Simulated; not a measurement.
**Two structures of H4In2Si**

Structure I is a singlet given by its coordinates and structure II is `[SiH3][InH][In]`, a triplet. Both are isolated molecules in the gas phase, relaxed with PBE0-D3(BJ)/def2-SVP.

I (Å):

```xyz
7

In   -2.1858   -1.2813   -2.2976
In   -0.2206   -1.9306   -0.3222
Si   -0.4102    0.4109   -1.8365
H    -0.0378    1.6636   -2.5949
H     0.7671   -0.5395   -2.1345
H    -3.8286   -1.8105   -2.3411
H     1.2163   -2.2141    0.6565
```

Close contacts (Å): In1–In2 2.86, In1–Si3 2.50, In2–Si3 2.79, In1–H6 1.73, In2–H5 2.49, In2–H7 1.76, Si3–H4 1.51, Si3–H5 1.54.

II (Å):

```xyz
7

In    0.2298   -0.9315   -0.2716
In   -2.3173   -0.1601    0.7566
Si   -0.8796   -0.8575   -2.5973
H    -0.2879    0.1572   -3.5267
H    -0.9082   -2.1773   -3.3049
H    -2.3104   -0.4543   -2.3553
H     1.7514   -1.2666    0.4525
```

Question: Which of the two would you expect CCSD(T)/def2-TZVP electronic energies to favour?

Answer: Structure II; the calculation gives E(II) − E(I) = −0.459 eV.

How the difference moves with the method:

```tsv
level	geometry	E(II) − E(I) (eV)	departure from the last row (eV)	job, with rough time for the two
PBE0-D3(BJ)/def2-SVP	PBE0-D3(BJ)/def2-SVP	−0.525	−0.066	optimisation, 90 s
HF/def2-TZVP	PBE0-D3(BJ)/def2-SVP	−1.307	−0.848	part of the CCSD(T) run
MP2/def2-TZVP	PBE0-D3(BJ)/def2-SVP	−0.478	−0.019	part of the CCSD(T) run
CCSD(T)/def2-TZVP	PBE0-D3(BJ)/def2-SVP	−0.459		single point, 95 s
```

The levels shown agree on the order. The largest departure from CCSD(T)/def2-TZVP is that of HF/def2-TZVP, 0.848 eV. Levels run at GFN2-xTB geometries aren't shown. The triplet state of II needn't be its ground state.

With harmonic frequencies from PBE0-D3(BJ)/def2-SVP (ideal gas, rigid rotor, one conformer each, 298.15 K, 1 atm): on the last row, ΔE + ΔZPE = −0.367 eV. A mode under 50 cm⁻¹ makes harmonic enthalpies and free energies unreliable, so none is given.

Open shells are spin-unrestricted. The correlated steps freeze 13 core orbitals; the filled d shell of In is correlated, in a basis made for valence electrons. Atoms past krypton carry core potentials in the def2 sets and no spin–orbit term is included. ΔG holds the spin degeneracy. Run with an electronic-structure code; the last row on 2 threads of Intel(R) Xeon(R) 6975P-C (Granite Rapids) on a shared host.
